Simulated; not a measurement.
Reactions of `C=N[SiH](O)S`.

Calculated with an electronic-structure code (gas phase, PBE0-D4/def2-TZVP geometries, no zero-point term in ΔE). CCSD(T)/CBS adds triple-zeta CCSD(T) − MP2 to the extrapolated MP2 energy (def2 sets, frozen cores). This one scheme is used for every species. Functionals use def2-TZVPP. B3LYP here is the variant with VWN-RPA as its local correlation; programs differ in this. For Br outer-core shells are correlated without core-valence functions, which leaves a few kJ/mol of doubt a bond. Scalar relativity is left out up to krypton. Each species was taken in one conformer, which may not be the lowest.

```csv
reaction,B3LYP-D4 (kcal/mol),r2SCAN-D4 (kcal/mol),MP2/CBS(def2) (kcal/mol)
`C=N[SiH](O)S` → `O[SiH]1NCS1`,-4.3,-7.6,-10.1
`C=N[SiH](O)S` + HCl → `O[SiH](S)Cl` + `C=N`,-12.2,-13.2,-13.0
`C=N[SiH](O)S` + HBr → `O[SiH](S)Br` + `C=N`,-10.8,-11.8,-12.6
`C=N[SiH](O)S` + `[NH2][Al]([F])[F]` → `C=N[SiH](N)O` + `[F][Al]([F])[SH]`,-3.5,-3.8,-3.3
`C=N[SiH](O)S` + `O=CCS` → `O=C[SiH](O)S` + `C=NCS`,24.4,25.3,26.3
`C=N[SiH](O)S` + H–F → `C=N[SiH](O)F` + H₂S,-22.0,-21.6,-19.4
`C=N[SiH](O)S` + `[NH2][Al]([OH])[SH]` → `O[SiH](S)S` + `C=[N][Al]([NH2])[OH]`,8.7,9.1,9.6
`C=N[SiH](O)S` + H₂ → `C=N[SiH2]S` + H₂O,22.0,23.1,22.8
`C=N[SiH](O)S` + CH₃SH → `CS[SiH](O)S` + `C=N`,-3.2,-4.2,-4.4
`C=N[SiH](O)S` → `C=N` + `O[Si]S`,44.2,49.1,51.0
```

(1) Give the CCSD(T)/CBS values in the same order. (An estimate is asked.)

Largest T1 diagnostic: 0.015, for `O[Si]S`.

## Answers

(1) The calculation gave: -7.4, -12.9, -12.1, -4.0, 24.8, -21.0, 9.8, 21.3, -4.1, 46.5 kcal/mol.

Wall times of runs on species here (2 to 11 atoms): PBE0-D4/def2-TZVPP single point (25 runs), 0.05 to 7 s each; B3LYP-D4/def2-TZVPP single point (25 runs), 0.1 to 11 s each; CCSD(T)/def2-TZVPP single point (25 runs), 0.1 s to 3.3 min each; PBE0-D4/def2-TZVP vibrational analysis (20 runs), 0.15 s to 5.1 min each. They ran on 2 to 4 threads of various AMD EPYC, Arm Neoverse and Intel Xeon processors (where recorded). Some hosts were shared, so the times are rough. The program was a development build.
